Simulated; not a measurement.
Reactions of BH6NSi2 (`[SiH3][SiH]1BN1`).

Program: an electronic-structure code. Geometries: PBE0-D4/def2-TZVP. ΔE: electronic, gas phase. CCSD(T)/CBS is the MP2 limit (def2-TZVPP, def2-QZVPP) plus CCSD(T) − MP2 in def2-TZVPP, frozen cores. This one scheme is used for every species. def2 core potentials past Kr. For Sb, Se outer-core shells are correlated without core-valence functions, which leaves a few kJ/mol of doubt a bond. Scalar relativity is left out up to krypton. One conformer a species, not always the lowest.

```json
{"reaction": "`[SiH3][SiH]1BN1` + `OC(O)=[Se]` → `OC(=[Se])O[SiH3]` + `B1N[SiH2]1`", "CCSD(T)/CBS(def2) (kJ/mol)": "?"}
{"reaction": "`[SiH3][SiH]1BN1` + `[CH3][Al]([NH2])[OH]` → `N[SiH]1BN1` + `[CH3][Al]([OH])[SiH3]`", "CCSD(T)/CBS(def2) (kJ/mol)": "29"}
{"reaction": "`[SiH3][SiH]1BN1` + `[F][SbH][SiH3]` → `[F][Sb]([SiH3])[SiH3]` + `B1N[SiH2]1`", "CCSD(T)/CBS(def2) (kJ/mol)": "-33"}
{"reaction": "`[SiH3][SiH]1BN1` + `O[SiH](O)S` → `O[SiH](O)S[SiH3]` + `B1N[SiH2]1`", "CCSD(T)/CBS(def2) (kJ/mol)": "-60"}
{"reaction": "`[SiH3][SiH]1BN1` + `FC1NCO1` → `FC1OCN1[SiH3]` + `B1N[SiH2]1`", "CCSD(T)/CBS(def2) (kJ/mol)": "?"}
{"reaction": "`[SiH3][SiH]1BN1` + `C[SiH](N)S` → `C[SiH](S)N[SiH3]` + `B1N[SiH2]1`", "CCSD(T)/CBS(def2) (kJ/mol)": "-53"}
{"reaction": "`[SiH3][SiH]1BN1` + `FCO[SiH3]` → `FCO[SiH2][SiH3]` + `B1N[SiH2]1`", "CCSD(T)/CBS(def2) (kJ/mol)": "10"}
{"reaction": "`[SiH3][SiH]1BN1` + `CON` → `CO[SiH3]` + `N[SiH]1BN1`", "CCSD(T)/CBS(def2) (kJ/mol)": "-364"}
```

Q: Fill in the missing values. (An estimate is asked.)

A: Computed: `[SiH3][SiH]1BN1` + `OC(O)=[Se]` → `OC(=[Se])O[SiH3]` + `B1N[SiH2]1`: -80.7 kJ/mol; `[SiH3][SiH]1BN1` + `FC1NCO1` → `FC1OCN1[SiH3]` + `B1N[SiH2]1`: -44.2 kJ/mol.

Largest T1 diagnostic: 0.016, for `OC(=[Se])O[SiH3]`.

Wall times of runs on species here (6 to 14 atoms): PBE0-D4/def2-TZVPP single point (19 runs), 1.4 to 6.5 s each on 2 to 4 threads, plus one NVIDIA H100 GPU for one of the runs; PBE0-D4/def2-TZVP vibrational analysis (14 runs), 46 s to 6 min each on 2 to 4 threads. They ran on various AMD EPYC, Arm Neoverse and Intel Xeon processors (where recorded). Some hosts and some GPUs were shared, so the times are rough. The program was a development build.
